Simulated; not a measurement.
The numbers below are computed, except where a source is named.
Ra2+, 86 electrons, occupied as [Rn].

Code: a radial shooting solver on a logarithmic mesh with Libxc functionals. Model: scalar-relativistic Kohn-Sham, OLYP, spin-polarised, spherical densities, finite nucleus; Fermi nuclear charge, rms radius 5.7211 fm.

Energy parts (eV):
part                       energy
total                  -679487.06
kinetic                 784643.65
electron-nucleus      -1707018.31
Hartree                 254980.82
exchange-correlation    -12093.22

Orbitals (lengths in bohr, moments of r in powers of bohr; <r^-3> diverges for s and p1/2; r(max) is where P^2 peaks):
\begin{tabular}{lrrrr}
orbital & occ. & eigenvalue (eV) & <r^-3> & r(max) \\ \hline
1s & 2 & -104122.6 & - & 0.008786 \\
2s & 2 & -19157.37 & - & 0.05167 \\
2p & 6 & -16155.26 & 39400 & 0.04364 \\
3s & 2 & -4763.749 & - & 0.1459 \\
3p & 6 & -3919.796 & 9394 & 0.1476 \\
3d & 10 & -3135.504 & 1086 & 0.1204 \\
4s & 2 & -1178.638 & - & 0.3259 \\
4p & 6 & -902.2340 & 2410 & 0.3463 \\
4d & 10 & -606.5723 & 251.1 & 0.3501 \\
4f & 14 & -286.7407 & 54.54 & 0.3075 \\
5s & 2 & -255.3314 & - & 0.6883 \\
5p & 6 & -172.6468 & 528.9 & 0.7646 \\
5d & 10 & -82.0701 & 42.64 & 0.8797 \\
6s & 2 & -47.2957 & - & 1.517 \\
6p & 6 & -28.6548 & 77.79 & 1.824 \\
\end{tabular}

The highest occupied level is 6p at -28.655 eV. The electron density at the nucleus is 4.851e+06 e/bohr^3 (large components only). The density falls to 0.001 e/bohr^3 at r = 3.92 bohr.

The run behind this took 0.39 s of wall time on one thread (processor not recorded).
